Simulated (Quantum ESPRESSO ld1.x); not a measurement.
Input (ld1.x (Quantum ESPRESSO 7.5)):

```
 &input
    atom='Np',
    iswitch=1,
    rel=2,
    dft='PZ',
    config='[Kr] 4d8',
    rel_dist='average',
    verbosity='high',
    lsmall=.true.,
    prefix='ld1',
    max_out_wfc=37,
    file_charge='ld1.rho',
 /
```

It prints, in part:

```
     Program LD1 v.7.5 starts

     --------------------------- All-electron run ----------------------------

     dirac relativistic calculation

     atomic number is 93.00
     dft =PZ   lsd =0 sic =0 latt =0  beta=0.20 tr2=1.0E-14
     Exchange-correlation= PZ
                           (   1   1   0   0   0   0   0)
     mesh =2143 r(mesh) =  99.82319 a.u. xmin = -8.00 dx = 0.00800
     1 Ry =  13.60569312 eV, c = 137.03599908

     n l j   nl                  e(Ry)          e(Ha)          e(eV)
     Spin orbit split results
     1 0 0.5 1S 1( 2.00)   -8911.084625462   -4455.542312731-121241.4828071
     2 0 0.5 2S 1( 2.00)   -1813.819027287    -906.909513644 -24678.2650659
     2 1 0.5 2P 1( 2.00)   -1755.841927622    -877.920963811 -23889.4464397
     2 1 1.5 2P 1( 4.00)   -1459.002087750    -729.501043875 -19850.7346717
     3 0 0.5 3S 1( 2.00)    -587.220664350    -293.610332175  -7989.5441546
     3 1 0.5 3P 1( 2.00)    -561.384264115    -280.692132057  -7638.0220216
     3 1 1.5 3P 1( 4.00)    -491.474221799    -245.737110899  -6686.8474397
     4 0 0.5 4S 1( 2.00)    -260.634772114    -130.317386057  -3546.1167266
     4 1 0.5 4P 1( 2.00)    -249.106611899    -124.553305950  -3389.2681164
     4 1 1.5 4P 1( 4.00)    -226.922882864    -113.461441432  -3087.4431068
     3 2 1.5 3D 1( 4.00)    -451.459778195    -225.729889098  -6142.4231995
     3 2 2.5 3D 1( 6.00)    -437.307733573    -218.653866786  -5949.8748233
     4 2 1.5 4D 1( 3.20)    -209.224409627    -104.612204814  -2846.6431112
     4 2 2.5 4D 1( 4.80)    -204.772430177    -102.386215089  -2786.0708450
     Averaged results
     1 0     1S 1( 2.00)   -8911.084625462   -4455.542312731-121241.4828071
     2 0     2S 1( 2.00)   -1813.819027287    -906.909513644 -24678.2650659
     2 1     2P 1( 6.00)   -1557.948701040    -778.974350520 -21196.9719277
     3 0     3S 1( 2.00)    -587.220664350    -293.610332175  -7989.5441546
     3 1     3P 1( 6.00)    -514.777569237    -257.388784619  -7003.9056336
     4 0     4S 1( 2.00)    -260.634772114    -130.317386057  -3546.1167266
     4 1     4P 1( 6.00)    -234.317459209    -117.158729605  -3188.0514434
     3 2     3D 1(10.00)    -442.968551422    -221.484275711  -6026.8941738
     4 2     4D 1( 8.00)    -206.553221957    -103.276610979  -2810.2997515

     final scf error:  4.6E-15 reached in  27 iterations

     Etot =  -54421.529796 Ry,  -27210.764898 Ha, -740442.633687 eV

     Ekin =   67924.115775 Ry,   33962.057887 Ha,  924154.674882 eV
     Encl = -133195.339350 Ry,  -66597.669675 Ha,-1812214.912615 eV
     Eh   =   11598.240253 Ry,    5799.120127 Ha,  157802.097655 eV
     Exc  =    -748.546474 Ry,    -374.273237 Ha,  -10184.493609 eV
```

Run on one thread of a shared host, so times are rough (Intel(R) Xeon(R) Processor @ 2.60GHz): 0.63 s of CPU time, 1.1 s wall, 27 iterations on 2143 mesh points.
